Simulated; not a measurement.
Pb4+, 78 electrons, occupied as [Xe] 4f14 5d9.5 6p0.5 (fractional occupations, a model configuration). Calculated with a radial shooting solver on a logarithmic mesh with Libxc functionals: Dirac Kohn-Sham, PBE, spin-unpolarised, spherical densities, finite nucleus; open shells fill j = l - 1/2 first; Fermi nuclear charge, rms radius 5.5012 fm.

Spin-orbit splittings of the eigenvalues, e(l+1/2) - e(l-1/2), with zeta = 2 splitting/(2l+1) and mean radii in bohr:

shell,occ.,splitting (eV),zeta (eV),<r> j=l-1/2,<r> j=l+1/2
2p,6,2189,1460,0.05488,0.06380
3p,6,488.5,325.6,0.1644,0.1807
3d,10,104.0,41.58,0.1570,0.1619
4p,6,119.6,79.72,0.3853,0.4198
4d,10,22.32,8.930,0.4245,0.4356
4f,14,5.035,1.439,0.4506,0.4568
5p,6,22.52,15.01,0.9099,0.9985
5d,9.5,2.783,1.113,1.227,1.264
5f,0,0.07754,0.02216,2.849,2.871
6p,0.5,3.353,2.235,2.276,2.468
6d,0,0.4053,0.1621,3.262,3.321

Run time: the calculation behind this needed 0.17 s of wall time on one thread (processor not recorded).
